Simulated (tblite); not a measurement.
Compound: C3H6NSSi (doublet state).
Geometry (GFN2-xTB, Å), atoms numbered from 1 in this order:
```
atom  x, y, z in Å
C1    -1.6809   -0.3618    0.2976
C2    -0.6785   -0.1382   -0.7634
Si3    1.1122    0.1777   -0.4633
S4     1.8123   -1.0130    1.2082
C5     1.3734    1.9166    0.1785
N6     1.4865    2.9863    0.5701
H7    -2.2486   -1.2770    0.1066
H8    -1.2255   -0.4234    1.2832
H9    -2.4130    0.4518    0.3023
H10   -1.0637   -0.1155   -1.7726
H11    1.9789   -0.0211   -1.6176
H12    1.5481   -2.1830    0.6442
```

The geometry is computed with GFN2-xTB (gas phase). This method treats the open shell by occupation alone, without spin polarisation.

Masses are those of the commonest isotopes; rigid-rotor values at the optimised geometry. The values belong to one conformer with, in the numbering `[CH3:1][CH:2][Si@H:3]([SH:4])[C:5]#[N:6]`, C1–C2–Si3–S4 37°, C2–Si3–S4–H 61°.

**Question.** What are A, B and C (cm⁻¹)?

**Answer.** Ia = 227.09, Ib = 264.68, Ic = 401.09 u·Å²; 505379 MHz·u·Å²/I gives 2225, 1909 and 1260 MHz, that is A = 0.07423, B = 0.06369, C = 0.04203 cm⁻¹.

**Question.** What kind of rotor is it?

**Answer.** An asymmetric top: κ = (2 × 1909 − 2225 − 1260)/(2225 − 1260) = 0.35.

**Question.** What does the inertial defect say?

**Answer.** Not planar: Δ = Ic − Ia − Ib = -90.68 u·Å². For a rigid frame Δ = −2 Σ m c², so Σ m c² = 45.34 u·Å² lies off the ab plane: 10.76 from hydrogen and 34.57 from heavier atoms. The atom farthest from that plane is 2.17 Å away.

**Question.** Estimate the classical rotational partition function at 50 K, 100 K and 500 K.

**Answer.** Point group C1, symmetry number σ = 1; q = (√π/σ)·√((kT/h)³/(ABC)), k/h = 20836.6 MHz/K: 25800 at 50 K, 72900 at 100 K, 815000 at 500 K.

For this open shell read J as N, the rotation without spin; fine and hyperfine splittings come on top. Its GFN2-xTB frequencies are all real (lowest 24 cm⁻¹). These are rigid-rotor constants of the computed structure; measured ground-state constants (B0) also hold zero-point vibration.

Hardware: an Arm Neoverse V2 with one thread, no GPU, shared host with 96 logical CPUs at a one-minute load of 54. Cost: 0.43 s wall. This is the geometry optimisation.
